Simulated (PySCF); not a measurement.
# [LrH4]− at several levels of theory

Computed with PySCF 2.14.0 (density fitting, no spin-orbit coupling) at the geometry relaxed with PBE0:

```xyz
5
[LrH4]− (singlet)
Lr    0.0000    0.0000    0.0000
H     1.1719    1.1719    1.1719
H    -1.1719   -1.1719    1.1719
H     1.1719   -1.1719   -1.1719
H    -1.1719    1.1719   -1.1719
```

| level | basis | state | HOMO (eV) | gap (eV) | charge on Lr1 (e) | population of f-type functions on Lr1 (core shells left out) | dipole about the centre of mass (D) | largest force component (eV/Å) |
| --- | --- | --- | --- | --- | --- | --- | --- | --- |
| PBE0 | Lr Stuttgart RSC 1997 with ECP60, H def2-SVP | singlet | -2.02 | 4.87 | 0.02 | 14.02 | 0.00 | 0.00 |
| revPBE | the same | singlet | -0.80 | 3.41 | -0.11 | 14.02 | 0.00 | 0.02 |
| PBE0 | Lr Stuttgart RSC 1997 with ECP60, H def2-TZVP | singlet | -2.06 | 4.92 | 0.30 | 14.01 | 0.00 | 0.00 |

Charges are Mulliken's, which hang on the basis. The relaxation used the grid (50, 194), these runs (75, 302) or, all-electron (x2c bases, spin-free X2C Hamiltonian), (99, 590).

Q: What does TPSSh with Lr Stuttgart RSC 1997 with ECP60, H def2-SVP give here?

A: state singlet, HOMO (eV) -1.50, gap (eV) 4.29, charge on Lr1 (e) 0.23, population of f-type functions on Lr1 (core shells left out) 14.01, dipole about the centre of mass (D) 0.00, largest force component (eV/Å) 0.03. Time: 7.4 s on 2 threads of Arm Neoverse V1, with other jobs on the host, from an already converged density.

In the first row's basis the gap widens with exact exchange: 3.4 eV for revPBE (none); 4.3 to 4.9 eV for TPSSh, PBE0 (a fixed share).

No other spin state of this charge was computed.
